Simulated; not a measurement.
Start from `C=C[SiH](F)N[SiH2]Cl` and change one atom or group to get `C=C[SiH](F)F`.

PBE0-D4/def2-TZVP geometries, multiplicity 1. Each molecule was computed in one conformer, which needn't be the lowest.

```tsv
property	`C=C[SiH](F)N[SiH2]Cl`
HOMO energy (B3LYP/def2-TZVPP) / eV	-8.02
HOMO–LUMO gap (B3LYP/def2-TZVPP) / eV	6.86
size of the dipole moment (PBE/def2-TZVPP) / D	0.40
LUMO energy (PBE/def2-TZVPP) / eV	-1.93
HOMO–LUMO gap (ωB97M-V/def2-TZVPP) / eV	11.57
HOMO energy (PBE0/def2-TZVPP) / eV	-8.27
```

(1) Give the same properties after the change, and the shifts. (Estimate.)

Results:

(1) Computed: 
| property | `C=C[SiH](F)F` | shift |
| --- | --- | --- |
| HOMO energy (B3LYP/def2-TZVPP) / eV | -8.36 | -0.34 |
| HOMO–LUMO gap (B3LYP/def2-TZVPP) / eV | 7.10 | 0.24 |
| size of the dipole moment (PBE/def2-TZVPP) / D | 2.07 | 1.67 |
| LUMO energy (PBE/def2-TZVPP) / eV | -2.04 | -0.11 |
| HOMO–LUMO gap (ωB97M-V/def2-TZVPP) / eV | 11.95 | 0.38 |
| HOMO energy (PBE0/def2-TZVPP) / eV | -8.61 | -0.34 |

With PBE0 the HOMO falls by 0.34 eV and the LUMO falls by 0.08 eV, so the gap widens by about 0.26 eV. PBE moves the HOMO by -0.46 eV and ωB97M-V by -0.35 eV. Dipoles are sizes alone; their direction can turn.

B3LYP here is the variant with VWN-RPA as its local correlation; programs differ in this.

Positive LUMOs are unbound, so they and the gaps depend on the basis.

Wall times of runs on species here (9 to 14 atoms): PBE0-D4/def2-TZVPP single point (2 runs), 2.4 to 4.4 s each on 2 threads, plus one NVIDIA H100 GPU for one of the runs; PBE0-D4/def2-TZVP vibrational analysis, 3.5 min on 2 threads. The processor was AMD EPYC 7R13 (where recorded). Some hosts and some GPUs were shared with other jobs. The program was a development build.
